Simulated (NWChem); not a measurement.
```
            SMILES   formula  geometry optimised at
-  ---------------  --------  ---------------------
A  C/C=C(/F)[SiH3]   C3H7FSi          PBE0/def2-SVP
B     C=C[SiH2]C=O   C3H6OSi    PBE-D3(BJ)/def2-SVP
C       [AlH2][SH]     AlH3S          PBE0/def2-SVP
D         FC(F)CCl  C2H3ClF2    PBE-D3(BJ)/def2-SVP
```

### Question
Rank by lowest singlet excitation energy, lowest first, as NWChem gives it at PBE/6-31+G*, TDA. Flexible species stand in one conformer each, which need not be the lowest.

### Answer
B (3.11 eV), C (5.08 eV), A (5.59 eV), D (6.78 eV)
